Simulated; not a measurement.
Compare A (`N[SiH2]C1=CS1`) with its isomer B (`[SiH3]N=C=CS`).

Computed with an electronic-structure code on PBE0-D4/def2-TZVP structures; ΔE is electronic, products minus reactants. CCSD(T)/CBS adds triple-zeta CCSD(T) − MP2 to the extrapolated MP2 energy (def2 sets, frozen cores). Functionals use def2-TZVPP. B3LYP here is the variant with VWN-RPA as its local correlation; programs differ in this. One conformer a species, not always the lowest.

Problem. Which isomer does CCSD(T)/CBS put lower? Give the gap. (Best estimate.)

Solution. Computed: B, by 6.5 kcal/mol.

Problem. Give E(B) − E(A) in kcal/mol with PBE-D4, MP2/def2-TZVPP, r2SCAN-D4, HF/def2-TZVPP, PBE0-D4, ωB97M-V, B3LYP. (Best estimate.)

Solution. The calculation gave: PBE-D4 -11.6, MP2/def2-TZVPP -7.0, r2SCAN-D4 -12.1, HF/def2-TZVPP -17.4, PBE0-D4 -10.7, ωB97M-V -9.9, B3LYP -14.5. None reverses the order clearly.

Largest T1 diagnostic: 0.014.

In def2-TZVPP, CCSD(T) changes the Hartree–Fock value by +8.2 kcal/mol (the triples alone add +0.8 kcal/mol) and MP2 changes it by +10.4 kcal/mol. From PBE to PBE0 (25 % exact exchange), in def2-TZVPP and without D4, E(B) − E(A) moves by +0.9 kcal/mol.

Wall times of runs on species here (10 atoms): PBE-D4/def2-TZVPP single point (2 runs), 2.4 to 2.5 s each; PBE0-D4/def2-TZVP vibrational analysis, 2.2 min. They ran on 4 threads of Arm Neoverse V1. The hosts were shared with other jobs. The program was a development build.
